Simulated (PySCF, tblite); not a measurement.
Isomers of C6H7OP, one GFN2-xTB conformer each. Single-point energies are computed at PBE0/pcSseg-1 (PySCF, gas phase, no added dispersion term), electronic only.

```json
{"SMILES": "C=Cc1oc(C)cp1", "GFN2-xTB relative energy (kJ/mol)": "0.0"}
{"SMILES": "C=Cc1coc(C)p1", "GFN2-xTB relative energy (kJ/mol)": "13.0"}
```

Conformers: `[CH2:1]=[CH:2][c:3]1[o:4][c:5]([CH3:6])[cH:7][p:8]1` with C1–C2–C3–O4 -179°; `[CH2:1]=[CH:2][c:3]1[cH:4][o:5][c:6]([CH3:7])[p:8]1` with C1–C2–C3–C4 180°.

Problem. What does PBE0/pcSseg-1 give for the same structures?

Solution. 
```csv
SMILES,PBE0/pcSseg-1 E (Eh),PBE0/pcSseg-1 (kJ/mol),GFN2-xTB (kJ/mol),point group
C=Cc1oc(C)cp1,-648.85051,0.0,0.0,–
C=Cc1coc(C)p1,-648.84702,9.2,13.0,Cs
```

Both levels put the same isomer lowest. Neighbours about 10 kJ/mol apart or less (C=Cc1oc(C)cp1 and C=Cc1coc(C)p1) can change places with a better method, another conformer or zero-point energy.

Problem. Which frontier levels, dipoles and rotational constants go with these structures?

Solution. 
```json
{"SMILES": "C=Cc1oc(C)cp1", "HOMO (eV, PBE0/pcSseg-1)": "-6.02", "LUMO (eV)": "-1.57", "dipole (D)": "1.75", "A, B, C (MHz)": "3684, 1294, 963.5"}
{"SMILES": "C=Cc1coc(C)p1", "HOMO (eV, PBE0/pcSseg-1)": "-6.53", "LUMO (eV)": "-0.92", "dipole (D)": "1.22", "A, B, C (MHz)": "4379, 1224, 962.2"}
```

Problem. What happens when harmonic zero-point energies from GFN2-xTB frequencies are added?

Solution. 
```
       SMILES  ZPE (kJ/mol)  electronic (kJ/mol)  with ZPE (kJ/mol)
C=Cc1oc(C)cp1         293.7                  0.0                0.0
C=Cc1coc(C)p1         293.9                  9.2                9.4
```

The zero-point energies span 0.2 kJ/mol. The order is unchanged.

Time and hardware: of two of the runs behind this (PBE0/pcSseg-1 NMR shielding; inputs of 15 atoms), the shorter needed 53 s of wall time and the longer 65 s, on one thread (processor not recorded).
